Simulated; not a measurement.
## A barrier at the coupled-cluster level

Start structure (C$_{2}$H$_{7}$GaS, closed shell), relaxed at PBE0-D4/def2-TZVP:

```json
{"atom": "Ga1", "x (Å)": "0.2430", "y (Å)": "-0.2212", "z (Å)": "-0.0047"}
{"atom": "S2", "x (Å)": "1.5779", "y (Å)": "-1.8365", "z (Å)": "-0.7333"}
{"atom": "C3", "x (Å)": "0.6621", "y (Å)": "0.4638", "z (Å)": "1.7859"}
{"atom": "H4", "x (Å)": "1.4257", "y (Å)": "-0.1377", "z (Å)": "2.2794"}
{"atom": "C5", "x (Å)": "-1.2043", "y (Å)": "0.3575", "z (Å)": "-1.2014"}
{"atom": "H6", "x (Å)": "0.9639", "y (Å)": "-1.9760", "z (Å)": "-1.9193"}
{"atom": "H7", "x (Å)": "1.0263", "y (Å)": "1.4923", "z (Å)": "1.7134"}
{"atom": "H8", "x (Å)": "-0.2344", "y (Å)": "0.4793", "z (Å)": "2.4103"}
{"atom": "H9", "x (Å)": "-0.8004", "y (Å)": "0.6373", "z (Å)": "-2.1770"}
{"atom": "H10", "x (Å)": "-1.9057", "y (Å)": "-0.4655", "z (Å)": "-1.3599"}
{"atom": "H11", "x (Å)": "-1.7542", "y (Å)": "1.2067", "z (Å)": "-0.7932"}
```

The step: C₂H₇GaS ([CH3][Ga]([CH3])[SH]) → C₂H₅Ga ([CH2][Ga][CH3]) + H₂S (still joined by a long Ga–S bond); bonds formed: S2–H4; bonds broken: C3–H4; bonds weakened to dative contacts: Ga1–S2. Computed with an electronic-structure code (basis: def2-TZVPP and def2-QZVPP); correlated methods freeze the cores. Filled d shells of the heavier atoms are correlated. The def2 sets are not built for correlating such inner shells, so the correlated values are less sure here. Extrapolation: Hartree–Fock as exp(−7.88 √X), correlation as X^−2.97. Energies below are by CCSD(T) at an estimated basis limit (MP2 extrapolated from triple and quadruple zeta, plus CCSD(T) − MP2 in triple zeta).

What are the electronic barrier and the energy of the step, from the start structure to the end structure? (Judge from chemistry; the value comes from the calculation.)

The calculation gives: Barrier 74.88 kcal/mol; step energy 70.23 kcal/mol (uphill); reverse barrier, their difference, 4.65 kcal/mol. Barrier and step energy count from the start structure, the reverse barrier from the end structure.

The saddle point: One imaginary mode of 450i cm⁻¹.
```csv
pair,start (Å),saddle (Å),end (Å)
S2–H4,3.46,1.46,1.34
Ga1–S2,2.22,2.58,2.63
C3–H4,1.09,1.86,2.85
```

Zero-point energy (harmonic, PBE0-D4): ZPE is 50.75 kcal/mol at the start and 47.53 kcal/mol at the saddle, so the barrier goes from 74.88 to 71.67 kcal/mol.

The T1 diagnostic stays at or below 0.015. The restricted Hartree–Fock reference is unstable towards an unrestricted one at one or more of these structures.

Labels in which every atom is bracketed show which atoms are joined, not bond orders.

For scale, one of the runs: CCSD(T)/def2-TZVPP, 250 basis functions, launched by `dft run in.yaml --threads 8 --pin off --events-out ev --progress --plain --max-ram 19148MiB`. Hardware: 8 CPU threads of an Arm Neoverse V1, shared host. Wall time 100 s; peak host memory 5.2 GiB.
